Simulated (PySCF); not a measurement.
**Computed vibrations of [La4O4]4+**

[La4O4]4+ (singlet). PySCF 2.14.0, RKS PBE0, La lcecp-1-SVP with ECP46, O def2-SVP; non-relativistic Hamiltonian with scalar-relativistic core potentials where named; density fitting; no spin-orbit coupling. Central differences of gradients.

```xyz
8

La    1.2840    1.2840    1.2840
La    1.2840   -1.2840   -1.2840
La   -1.2840    1.2840   -1.2840
La   -1.2840   -1.2840    1.2840
O     0.9835    0.9835   -0.9835
O     0.9835   -0.9835    0.9835
O    -0.9835    0.9835    0.9835
O    -0.9835   -0.9835   -0.9835
```

Run from Python with OMP_NUM_THREADS=4. Where DIIS fails, smearing, a level shift and second-order steps follow.
It took 86 s on 4 threads of AMD EPYC 9R45 96-Core Processor (Zen 5), on a shared host.

(1) What are the harmonic wavenumbers and infrared intensities?

(2) Is this a minimum?

Results:

(1) Modes are labelled in Td; negative numbers are unstable modes, those under 60 cm⁻¹ near the noise; a finer grid moves soft modes by up to 10 cm⁻¹.
```csv
cm⁻¹,km/mol,symmetry
122,0.0,e
122,0.0,e
171,7.5,t2
171,7.5,t2
171,7.5,t2
244,0.0,a1
270,0.0,t1
270,0.0,t1
270,0.0,t1
379,0.0,e
379,0.0,e
430,175.5,t2
430,175.5,t2
430,175.5,t2
512,0.0,a1
541,359.4,t2
541,359.4,t2
541,359.4,t2
```

(2) Yes. Ideal gas at 298.15 K and 1 bar: S = 424.2 J/(mol K), Cp = 152.1 J/(mol K), H − H(0 K) = 29.3 kJ/mol (rigid rotor, harmonic modes, spin degeneracy alone).
